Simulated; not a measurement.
A set of 12 reactions (ligand exchange), with CCSD(T)/CBS values in kJ/mol:

```json
{"reaction": "`CC(=O)O[SiH2]F` + `O=CO` → `O=CO[SiH2]F` + `CC(=O)O`", "ΔE": "3.9"}
{"reaction": "`N[SiH2]F` + `CC(=O)O` → `CC(=O)O[SiH2]F` + NH₃", "ΔE": "-27.6"}
{"reaction": "`[CH3][Al]([OH])[SiH2]F` + `[AlH2][SH]` → `F[SiH2][S][AlH2]` + `[CH3][AlH][OH]`", "ΔE": "-79.3"}
{"reaction": "`O=CCB(F)F` + H–F → `FB(F)F` + `CC=O`", "ΔE": "-129.2"}
{"reaction": "`[NH2][GeH2][CH2]O` + H–F → `[NH2][GeH2][F]` + CH₃OH", "ΔE": "-88.2"}
{"reaction": "`FBB(F)F` + `C#C[SeH]` → `C#C[Se]BF` + `FBF`", "ΔE": "-110.5"}
{"reaction": "`[AlH2][NH][AlH2]` + `BS` → `B[S][AlH2]` + `[NH2][AlH2]`", "ΔE": "-5.5"}
{"reaction": "`F[SiH](F)F` + `O[SiH2]S` → `F[SiH](F)O[SiH2]S` + H–F", "ΔE": "20.5"}
{"reaction": "`[CH3][Al]([OH])[SiH2]F` + `OC(O)F` → `OC(F)O[SiH2]F` + `[CH3][AlH][OH]`", "ΔE": "-117.6"}
{"reaction": "`C[SiH](S)[SeH]` + `N[SiH3]` → `C[SiH](S)N[SiH3]` + H₂Se", "ΔE": "-3.4"}
{"reaction": "`[SiH3][SiH2][O][SnH3]` + CH₃SH → `CS[SiH2][SiH3]` + `[OH][SnH3]`", "ΔE": "43.8"}
{"reaction": "`C[AsH]C[SiH3]` + `[OH][Ga]([OH])[F]` → `[OH][Ga]([F])[O][SiH3]` + `C[AsH]C`", "ΔE": "-97.0"}
```

Calculated with an electronic-structure code (gas phase, PBE0-D4/def2-TZVP geometries, no zero-point term in ΔE). CBS: MP2 limit from def2 TZ/QZ plus the TZ coupled-cluster correction, frozen cores. This one scheme is used for every species. DFT in def2-TZVPP. def2 core potentials past Kr. For As, Ga, Ge, Se, Sn outer-core shells are correlated without core-valence functions, which leaves a few kJ/mol of doubt a bond. Scalar relativity is left out up to krypton. Each species was taken in one conformer, which may not be the lowest.

Problem. Give the mean, mean absolute and largest difference (level minus CCSD(T)/CBS, kJ/mol) for: PBE-D4, r2SCAN-D4, PBE0-D4, ωB97X-V, B2PLYP, PBE, HF/def2-TZVPP, MP2/def2-TZVPP, SCS-MP2/def2-TZVPP, CCSD/def2-TZVPP, HF/def2-QZVPP, MP2/def2-QZVPP, HF/CBS(def2), CCSD/CBS(def2). (Best estimate.)

Solution. Computed: 
| level | mean | mean absolute | largest |
| --- | --- | --- | --- |
| PBE-D4 | 5.6 | 8.7 | 25.2 |
| r2SCAN-D4 | -0.5 | 3.7 | -9.0 |
| PBE0-D4 | 3.0 | 5.4 | 17.7 |
| ωB97X-V | 0.1 | 3.6 | -12.8 |
| B2PLYP | -1.3 | 5.2 | -15.4 |
| PBE | 6.1 | 9.4 | 26.3 |
| HF/def2-TZVPP | -7.8 | 14.5 | -45.1 |
| MP2/def2-TZVPP | -2.6 | 3.3 | -9.4 |
| SCS-MP2/def2-TZVPP | -3.0 | 5.3 | -11.9 |
| CCSD/def2-TZVPP | -0.7 | 4.4 | -7.9 |
| HF/def2-QZVPP | -8.4 | 15.4 | -48.1 |
| MP2/def2-QZVPP | -2.7 | 3.2 | -11.4 |
| HF/CBS(def2) | -8.4 | 15.5 | -48.5 |
| CCSD/CBS(def2) | -0.6 | 2.0 | -4.9 |

The largest T1 diagnostic in the set is 0.016, for `O=CO` (customary mark 0.02).

CCSD(T)/CBS is a level of theory with its own doubt, and the functionals carry their triple-zeta basis error, so these figures describe this set and don't rank the functionals.

Wall times of runs on species here (2 to 14 atoms): PBE-D4/def2-TZVPP single point (42 runs), 0.2 to 16 s each on 2 to 4 threads, plus one NVIDIA H100 GPU for one of the runs; wB97X-V/def2-TZVPP single point (42 runs), 0.4 to 14 s each on 2 to 4 threads, plus one NVIDIA H100 GPU for one of the runs; MP2/def2-QZVPP single point (27 runs), 3.7 to 43 s each on 2 to 4 threads, plus one NVIDIA H100 GPU for one of the runs; PBE0-D4/def2-TZVP vibrational analysis (34 runs), 1.2 s to 4.9 min each on 2 to 4 threads. They ran on various AMD EPYC, Arm Neoverse and Intel Xeon processors (where recorded). Some hosts and some GPUs were shared, so the times are rough. The program was a development build.
